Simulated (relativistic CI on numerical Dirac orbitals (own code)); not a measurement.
## Inner-shell lines of Au LIX

Calculated at this level of theory: Dirac-Coulomb-Breit CI, orbitals from a KLI potential per configuration, model QED (radiative potential, 1s self-energy scaled to tabulated hydrogen-like ionisation energies), unscaled Slater integrals (own radial code, finite nucleus).

CI space (outside the closed core 1s2 2s2 3s2 3p6): 2p⁶3d³, 2p⁵3d⁴, 2p⁵3d³4s. Levels of other configurations are missing.

The table holds the strongest lines. The upper levels have an inner-shell vacancy. Auger decay, open to those above the ionisation limit, is not computed, and radiative decays to configurations outside the model are missing too. Absolute energies can be off by a few tenths of a per cent, so close lines can change order. LS names give the leading component, which can be well under half, for lower levels too. Brackets number the levels in order of energy.

```
 E (eV)                 Upper               Lower   A (s⁻¹)  gA (s⁻¹)
10076.8   2p⁵3d⁴ ⁴F°9/2 [131]   2p⁶3d³ ²G9/2 [17]  2.00e+15  2.00e+16
10078.0   2p⁵3d⁴ ²F°5/2 [125]   2p⁶3d³ ²D3/2 [16]  1.89e+15  1.13e+16
10078.7   2p⁵3d⁴ ²G°9/2 [116]   2p⁶3d³ ²F7/2 [14]  9.97e+14  9.97e+15
10081.2   2p⁵3d⁴ ²D°5/2 [134]   2p⁶3d³ ²D5/2 [19]  2.02e+15  1.21e+16
10081.9   2p⁵3d⁴ ²F°7/2 [118]   2p⁶3d³ ²F7/2 [14]  1.27e+15  1.02e+16
10082.9    2p⁵3d⁴ ²F°5/2 [34]    2p⁶3d³ ⁴F3/2 [1]  2.88e+15  1.73e+16
10083.7  2p⁵3d⁴ ²H°11/2 [111]  2p⁶3d³ ²H11/2 [12]  2.65e+15  3.18e+16
10086.3    2p⁵3d⁴ ²G°7/2 [71]    2p⁶3d³ ²H9/2 [4]  1.32e+15  1.05e+16
10087.2   2p⁵3d⁴ ²H°9/2 [108]    2p⁶3d³ ⁴F9/2 [9]  2.57e+15  2.57e+16
10087.5    2p⁵3d⁴ ²G°7/2 [73]    2p⁶3d³ ²G7/2 [5]  2.72e+15  2.17e+16
10088.7    2p⁵3d⁴ ²D°5/2 [82]    2p⁶3d³ ²D5/2 [7]  3.13e+15  1.88e+16
10088.9    2p⁵3d⁴ ²D°3/2 [35]    2p⁶3d³ ⁴F3/2 [1]  3.18e+15  1.27e+16
10089.0    2p⁵3d⁴ ²F°5/2 [75]    2p⁶3d³ ²G7/2 [5]  1.75e+15  1.05e+16
10090.0    2p⁵3d⁴ ²H°9/2 [76]    2p⁶3d³ ²H9/2 [4]  3.04e+15  3.04e+16
10090.7   2p⁵3d⁴ ⁴D°5/2 [107]    2p⁶3d³ ⁴F7/2 [8]  2.08e+15  1.25e+16
10091.9   2p⁵3d⁴ ⁴P°5/2 [117]   2p⁶3d³ ⁴P5/2 [13]  2.17e+15  1.30e+16
10092.0   2p⁵3d⁴ ²P°3/2 [136]   2p⁶3d³ ²D5/2 [19]  2.48e+15  9.91e+15
10095.4    2p⁵3d⁴ ⁴G°5/2 [70]    2p⁶3d³ ⁴F5/2 [2]  1.95e+15  1.17e+16
10095.5   2p⁵3d⁴ ²G°7/2 [112]    2p⁶3d³ ⁴F9/2 [9]  1.75e+15  1.40e+16
10096.1    2p⁵3d⁴ ²F°7/2 [79]    2p⁶3d³ ²H9/2 [4]  1.33e+15  1.07e+16
10096.2    2p⁵3d⁴ ²P°3/2 [84]    2p⁶3d³ ²D5/2 [7]  2.78e+15  1.11e+16
10097.0   2p⁵3d⁴ ²D°5/2 [124]   2p⁶3d³ ²F7/2 [14]  2.43e+15  1.46e+16
10100.2   2p⁵3d⁴ ²G°9/2 [122]  2p⁶3d³ ²H11/2 [12]  3.12e+15  3.12e+16
10102.3   2p⁵3d⁴ ²F°7/2 [133]   2p⁶3d³ ²G9/2 [17]  3.28e+15  2.62e+16
11793.3   2p⁵3d⁴ ²H°9/2 [140]    2p⁶3d³ ²H9/2 [4]  1.22e+15  1.22e+16
11807.4  2p⁵3d⁴ ²H°11/2 [160]  2p⁶3d³ ²H11/2 [12]  2.14e+15  2.57e+16
11808.9   2p⁵3d⁴ ⁴F°9/2 [181]   2p⁶3d³ ²G9/2 [17]  1.57e+15  1.57e+16
11812.7   2p⁵3d⁴ ²G°7/2 [158]    2p⁶3d³ ⁴F9/2 [9]  1.72e+15  1.38e+16
11812.8  2p⁵3d⁴ ²H°11/2 [182]   2p⁶3d³ ²G9/2 [17]  1.89e+15  2.27e+16
11814.7   2p⁵3d⁴ ²F°7/2 [183]   2p⁶3d³ ²G9/2 [17]  1.41e+15  1.13e+16
11814.7   2p⁵3d⁴ ²F°7/2 [192]   2p⁶3d³ ²D5/2 [19]  1.76e+15  1.41e+16
11814.8   2p⁵3d⁴ ²F°7/2 [168]   2p⁶3d³ ²F7/2 [14]  1.21e+15  9.71e+15
11815.2   2p⁵3d⁴ ²D°5/2 [193]   2p⁶3d³ ²D5/2 [19]  1.67e+15  1.00e+16
11816.3   2p⁵3d⁴ ²F°7/2 [144]    2p⁶3d³ ²H9/2 [4]  2.16e+15  1.73e+16
11824.1   2p⁵3d⁴ ²G°9/2 [166]  2p⁶3d³ ²H11/2 [12]  1.33e+15  1.33e+16
```

Time and hardware: the calculation behind this needed 0.5 s of wall time on one thread (processor not recorded).
